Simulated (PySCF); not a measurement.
## Calculated properties of Cu(AsH3)(OMe), `C[O][Cu]<-[AsH3]`

Species: Cu(AsH3)(OMe), CH₆AsCuO (singlet state).
Geometry (PBE0-D3(BJ)/def2-SVP, Å), atoms numbered from 1 in this order:
```
atom  x, y, z in Å
Cu1    0.0197   -0.4832    0.1832
As2    0.0489   -0.6634    2.4262
H3     1.0316    0.1639    3.2228
H4     0.3243   -1.9879    3.1005
H5    -1.1868   -0.3000    3.2181
O6    -0.0043   -0.4398   -1.5994
C7    -0.0224    0.6531   -2.4268
H8    -0.9360    1.2878   -2.3321
H9     0.0106    0.3427   -3.4945
H10    0.8390    1.3500   -2.2936
```

PBE0-D3(BJ)/def2-SVP geometry optimisation, gas phase (PySCF):

```
Rotational constants A, B, C : 29.195, 0.985, 0.968 GHz
```

From B3LYP/def2-SVPD ground state and vertical TDDFT (core frozen in the response) (PySCF):

```
Dipole moment                                                     : 6.46 D
HOMO energy                                                       : -5.52 eV
LUMO energy                                                       : -1.13 eV
HOMO–LUMO gap                                                     : 4.39 eV
Lowest singlet excitation                                         : 3.47 eV (357 nm, f = 0.000)
Strongest line among the 15 lowest singlet transitions            : S6 at 4.12 eV (301 nm, f = 0.116)
Lowest triplet excitation (Tamm–Dancoff)                          : 3.39 eV
Static isotropic polarisability                                   : 78.5 au
Electronic spatial extent ⟨r²⟩ about the centre of nuclear charge : 1119 bohr²
```

B3LYP/pcSseg-1 (pcSseg-2 on Cu) ground state and GIAO shieldings, non-relativistic (PySCF):

```
13C chemical shifts (computed TMS as zero) by class : 62.3 (C7) ppm
1H chemical shifts (computed TMS as zero) by class  : 4.22 (H8/H9/H10), 3.64 (H3/H4/H5) ppm
```

From PBE/pcJ-1 As:pcSseg-1 Cu:pcSseg-1 indirect spin-spin coupling, non-relativistic, gas phase; spin–dipole term left out (PySCF):

```
Largest of the computed one-bond spin–spin couplings (means over like bonds) : 13C–1H +125.6 (C7–H8 and 2 like it), 17O–13C +28.5 (O6–C7) Hz
```

**delta-SCF UKS SCAN, pcX-2 on the ionised atom (unc-x2c-TZVPall on a metal), pcseg-1 elsewhere, spin-free X2C; 2p3/2 from a spin–orbit splitting computed afterwards within the 2p shell (PySCF)**

```
Core binding energies : C1s 290.8 (C7), O1s 535.4 (O6), Cu2p3/2 938.1 (Cu1) eV
```

Monoisotopic mass from the formula: 171.8931 u.

The vertical singlet–triplet gap S1 − T1 is 0.08 eV (TDDFT singlet less Tamm–Dancoff triplet). The dipole equals about 21.5 × 10⁻³⁰ C·m (1 D = 3.33564 × 10⁻³⁰ C·m). The 15 singlets span 3.47 to 5.49 eV, and their oscillator strengths add up to 0.26. No computed singlet falls in the visible range (750 to 380 nm, 1.65 to 3.26 eV); S1 lies 0.21 eV above its blue end. The largest Löwdin shares of the HOMO are 0.60 on O6, 0.14 on Cu1, 0.13 on C7 and 0.06 on H8. The rotational constants are those of a nearly prolate symmetric top.

Geometry: PBE0-D3(BJ)/def2-SVP; no solvent or vibrations. Metal 2p energies of this one-determinant scheme are less reliable than its 1s energies. The calculation (core ionisation apart) is non-relativistic and has no spin–orbit coupling, an omission that weighs most on arsenic. Atoms bound to As lack the heavy atom's spin–orbit term in their shielding, so their NMR values are less reliable. NMR classes are plain means over equivalent atoms (diastereotopic ones count apart unless rotation or inversion swaps them), as if these changed places fast; in this geometry the members of some classes differ.

Timing: 5 timed runs behind this (inputs of 10 atoms) took 24 to 52 s of wall time each (median 34 s), on one thread of Arm Neoverse V1. Among them: B3LYP/pcSseg-1 Cu:pcSseg-2 NMR shielding, 28 s; TDDFT B3LYP/def2-SVPD, 43 s; PBE0-D3(BJ)/def2-SVP geometry optimisation, 52 s. The times give a sense of scale, and aren't a controlled comparison. The hosts were shared with other jobs, which can slow a run.
